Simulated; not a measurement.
Geometry optimisation, RHF/def2-SVP.

Input file:

```yaml
crystal:
  periodic: [false, false, false]
  atoms:
    - { symbol: Ta, position_ang: [0.0, 0.0, 0.0] }
    - { symbol: O, position_ang: [2.37, 0.0, 0.0] }
    - { symbol: H, position_ang: [2.7071, -0.5308, 0.7903] }
    - { symbol: O, position_ang: [0.0, 0.0, 2.02] }
    - { symbol: H, position_ang: [-0.2547, -0.9174, 2.3571] }
    - { symbol: O, position_ang: [0.0, 0.0, -2.02] }
    - { symbol: H, position_ang: [-0.6343, -0.71, -2.3571] }
    - { symbol: O, position_ang: [-1.01, 1.7493, 0.0] }
    - { symbol: H, position_ang: [-1.4859, 1.8638, 0.8834] }
    - { symbol: O, position_ang: [-1.01, -1.7493, 0.0] }
    - { symbol: H, position_ang: [-1.6563, -1.7655, 0.776] }
    - { symbol: P, position_ang: [0.8892, 2.2041, 1.5178] }
    - { symbol: H, position_ang: [1.296, 1.7607, 2.804] }
    - { symbol: H, position_ang: [1.9873, 2.8198, 0.861] }
    - { symbol: H, position_ang: [2.1346, 1.1145, 0.7675] }
basis:
  gaussian: { orbitals: def2-SVP }
hamiltonian:
  xc: hf
relax:
  f_tol: 0.15
  max_steps: 25
  restrain:
    - { distance: [0, 11], at: 2.52, k: 30.0 }
    - { distance: [14, 1], at: 1.01, k: 30.0 }
    - { distance: [0, 1], at: 3.22, k: 30.0 }
    - { distance: [14, 11], at: 2.62, k: 30.0 }
```

Command:

```bash
$ dft run input.yaml --threads 4 --pin off --max-ram 5120MiB --backend cpu --events-out ev --progress --plain --runs-dir out
```

Q: Where does it end, and by what steps?

A: The run ended unconverged. The restraints hold the end off the free minimum; the threshold counts their pulls, which the force column leaves out. Restrained pairs: Ta1–P12 (2.82 → 2.55 Å), O2–H15 (1.37 → 0.97 Å), Ta1–O2 (2.37 → 3.22 Å), P12–H15 (1.82 → 2.63 Å). After 24 steps the energy has fallen by 6.137 eV (the restraints' own energy left out); H7 moved furthest, 2.30 Å.

```tsv
step	energy less start (eV)	largest force component (eV/Å)	accepted
0	0.0000	5.784	yes
1	-0.9798	4.008	yes
2	-1.8922	4.965	yes
3	-2.9929	3.161	yes
4	-3.8256	2.205	yes
5	-4.4551	2.036	yes
6	-4.8827	1.494	yes
7	-5.2629	1.590	yes
8	-5.4784	1.219	yes
9	-5.6722	1.354	yes
10	-5.8142	1.407	yes
11	-5.8920	1.406	yes
12	-5.9638	1.350	yes
13	-5.9963	1.343	yes
14	-5.9919	1.598	yes
15	-6.0664	1.364	yes
16	-6.0883	1.333	yes
17	-6.1099	1.264	yes
18	-6.0656	1.658	no
19	-6.1051	1.493	yes
20	-6.1186	1.375	yes
21	-6.1169	1.337	no
22	-6.1252	1.324	yes
23	-6.1296	1.366	yes
24	-6.1365	1.377	yes
```

```xyz
15
Properties=species:S:1:pos:R:3
Ta -0.602 0.427 0.326
O 2.304 -0.951 0.400
H 2.689 -1.414 1.132
O -0.583 0.170 2.231
H -0.259 0.458 3.066
O -0.148 0.944 -1.438
H 0.354 1.351 -2.122
O -2.308 1.245 0.309
H -2.969 1.297 0.982
O -0.713 -1.432 -0.028
H -0.131 -2.173 0.129
P 1.140 2.183 0.940
H 1.900 1.629 1.993
H 2.135 2.122 -0.059
H 2.523 -0.016 0.540
```

Run time: 58 s on 4 threads of Arm Neoverse V2 (shared host), peak memory 0.48 GiB.
